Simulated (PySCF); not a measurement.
Bonds (- single, = double, # triple, : aromatic): N1-Si2 1.716 Å, Si2-N3 1.714 Å, Si2-C4 1.931 Å, C4=O5 1.206 Å, C4-O6 1.349 Å. N1 carries H7, H8; Si2 carries H9; N3 carries H10, H11; O6 carries H12.

Geometry: PBE0-D3(BJ)/def2-SVP; GIAO shifts from PySCF 2.14.0 with density-fitted response routines, gas phase, non-relativistic, averaged over equivalent atoms.

At wB97X-D/pcSseg-1 (139 basis functions, 12 s wall time on 1 thread of an Arm Neoverse V2, shared host):
```
        atoms  δ (ppm)
        N1/N3     19.6
          Si2    -46.0
           C4    187.0
           O5    494.6
           O6    227.8
          H12     5.88
           H9     4.70
H7/H8/H10/H11     0.85
```

δ = σ(ref) − σ, references computed at the same level: NH3 for ¹⁵N (σref 263.98); ²⁹Si (σref 352.93) and ¹³C (σref 184.54) and ¹H (σref 31.38) vs TMS; H2O for ¹⁷O (σref 333.19).

Problem. Estimate the result of repeating the calculation with KT2/pcSseg-1.

Solution. 
| atoms | δ at KT2/pcSseg-1 | change |
| --- | --- | --- |
| N1/N3 | 24.7 | +5.1 |
| Si2 | -49.2 | -3.2 |
| C4 | 170.6 | -16.4 |
| O5 | 458.9 | -35.7 |
| O6 | 231.9 | +4.1 |
| H12 | 5.44 | -0.44 |
| H9 | 5.05 | +0.35 |
| H7/H8/H10/H11 | 0.81 | -0.04 |

Shifts are taken against calculated references (same method and geometry level): NH3 for ¹⁵N (264.30 ppm); TMS for ²⁹Si (361.05 ppm) and ¹³C (183.22 ppm) and ¹H (31.18 ppm); ¹⁷O (330.66 ppm) against H2O.

The largest change is at O5 (carbonyl oxygen). Cost: 139 basis functions, 16 s wall time on 1 thread of an Arm Neoverse V1, shared host.

The C=O carbon of an acid or of an amide with N–H lies up to 10 ppm further downfield in solution, through hydrogen bonding that the calculation lacks. Unscaled 17O shifts of doubly bonded oxygen tend to come out too high, by tens of ppm or more. Experimental scales use liquid or dissolved standards, which lie at an offset from isolated NH3 (liquid NH3: subtract about 20 ppm) and H2O (liquid H2O: subtract about 36 ppm).
